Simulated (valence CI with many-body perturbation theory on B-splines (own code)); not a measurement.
Cm73+: E2, M1 decay

Method: configuration interaction combined with many-body perturbation theory (CI+MBPT): five valence electrons over a frozen Dirac-Fock core [Ar], a basis of 7 s, 7 p, 8 d, 6 f, 4 g, 1 h functions for each j, with the one-electron correlation potential Σ1 (screened to all orders), the two-electron term Σ2, the three-electron term Σ3, Breit, model QED; selected single and double excitations, second order for the rest (own B-spline code, finite nucleus).

The last digits are not significant, and no measured levels were compared; by estimate large intervals hold to a few tenths of a per cent, small ones and those within an open d or f shell to about a per cent. The list stops below the first excitations out of the core. Only levels of the ground parity were solved; by the run's estimate the other parity begins above the list, which can be wrong where configurations are misplaced.

Lines 1 to 15 of 15 in falling wavelength, among levels below 2877600 cm⁻¹, chosen from the decays that carry over 1 % of a level's rate. Wavelengths and rates use the calculated energies. Electric multipoles are in the length gauge, E1 and E2 with the static RPA response of the core. S is in atomic units (e²a₀⁴ for E2 and M2, e²a₀⁶ for E3), for M1 in squared Bohr magnetons. Weak lines are less certain than strong ones. Lines between different terms over intervals too small for the method are left out, as are lines whose strength nearly cancels. The highest levels of a list are the least certain.

Levels are named by their leading jj configuration (3d3/2^4 stands for four electrons in 3d with j = 3/2), which in mixed levels can hold well under half, so a name can repeat and another be missing. Letters in brackets count levels of one name in rising energy.

| λ vac (Å) | Upper | Lower | Type | A (s⁻¹) | S (a.u.) |
| --- | --- | --- | --- | --- | --- |
| 1290 | (3d3/2^3 3d5/2^2) J=9/2 | (3d3/2^3 3d5/2^2) J=7/2 [a] | M1 | 3.37e+03 | 2.68e+00 |
| 1281 | (3d3/2^3 3d5/2^2) J=9/2 | (3d3/2^3 3d5/2^2) J=11/2 | M1 | 3.13e+03 | 2.44e+00 |
| 594.2 | (3d3/2^3 3d5/2^2) J=1/2 | (3d3/2^3 3d5/2^2) J=3/2 [a] | M1 | 7.30e+04 | 1.14e+00 |
| 404.8 | (3d3/2^3 3d5/2^2) J=5/2 [b] | (3d3/2^3 3d5/2^2) J=5/2 [a] | M1 | 7.77e+04 | 1.15e+00 |
| 266.7 | (3d3/2^3 3d5/2^2) J=3/2 [b] | (3d3/2^3 3d5/2^2) J=3/2 [a] | M1 | 7.90e+04 | 2.22e-01 |
| 54.91 | (3d3/2^3 3d5/2^2) J=5/2 [a] | (3d3/2^4 3d5/2) J=5/2 | M1 | 1.70e+08 | 6.27e+00 |
| 51.64 | (3d3/2^3 3d5/2^2) J=7/2 [a] | (3d3/2^4 3d5/2) J=5/2 | M1 | 7.06e+07 | 2.88e+00 |
| 50.77 | (3d3/2^3 3d5/2^2) J=3/2 [a] | (3d3/2^4 3d5/2) J=5/2 | M1 | 1.49e+08 | 2.89e+00 |
| 49.65 | (3d3/2^3 3d5/2^2) J=9/2 | (3d3/2^4 3d5/2) J=5/2 | E2 | 3.07e+04 | 8.27e-05 |
| 48.35 | (3d3/2^3 3d5/2^2) J=5/2 [b] | (3d3/2^4 3d5/2) J=5/2 | M1 | 9.89e+05 | 2.49e-02 |
| 48.35 | (3d3/2^3 3d5/2^2) J=5/2 [b] | (3d3/2^4 3d5/2) J=5/2 | E2 | 1.18e+05 | 1.67e-04 |
| 47.35 | (3d3/2^3 3d5/2^2) J=7/2 [b] | (3d3/2^4 3d5/2) J=5/2 | M1 | 4.57e+06 | 1.44e-01 |
| 46.77 | (3d3/2^3 3d5/2^2) J=1/2 | (3d3/2^4 3d5/2) J=5/2 | E2 | 1.00e+05 | 4.00e-05 |
| 42.65 | (3d3/2^3 3d5/2^2) J=3/2 [b] | (3d3/2^4 3d5/2) J=5/2 | M1 | 6.72e+06 | 7.73e-02 |
| 42.65 | (3d3/2^3 3d5/2^2) J=3/2 [b] | (3d3/2^4 3d5/2) J=5/2 | E2 | 7.48e+04 | 3.77e-05 |

Cost: the calculation behind this took 65 s of wall time on one thread of Arm Neoverse V2. The host was shared, so the time is rough.
